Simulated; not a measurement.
# The atomisation energy (no zero-point term) down a group: B to Ga

One atom is swapped for its congeners: C2H6BN `[BH3-][N+]#CC`; C2H6AlN `CC#[N+][AlH3-]`; C2H6GaN `CC#[N+][GaH3-]`. All are singlets with charge 0.

Shapes, held fixed at every level: PBE0-D4/def2-TZVP. Programs: an electronic-structure code. Values in eV.

```tsv
level	C2H6BN	C2H6AlN	C2H6GaN
r2SCAN-D4/def2-TZVPP	40.10	36.88	36.00
B3LYP-D4/def2-TZVPP	40.25	37.06	36.02
BHLYP-D4/def2-TZVPP	38.94	35.98	34.96
PBE0-D4/def2-TZVPP	40.21	36.80	35.93
B2PLYP/def2-TZVPP	39.79	36.68	35.75
MP2/def2-TZVPP	39.49	36.42	35.68
CCSD(T)/def2-TZVPP	38.83	35.99	35.27
```

At CCSD(T)/def2-TZVPP the atomisation energy falls at every step, from 38.83 to 35.27 eV. Every level shows the same order. Relativity is left out for Ga unless named. Correlated rows may include outer-core shells of Ga, which these sets cover unevenly. Spin-orbit coupling, which grows down the group, is left out (summed over each molecule's free atoms 0.01, 0.02, 0.08 eV).

Time and hardware: 18 timed runs behind this (inputs of 10 atoms) took 2.4 s to 2.4 min of wall time each (median 5.5 s), on 2 to 4 threads of AMD EPYC 7R13 (where recorded), plus one NVIDIA H100 GPU for 2 of the runs. Some hosts and some GPUs were shared with other jobs. The program was a development build.
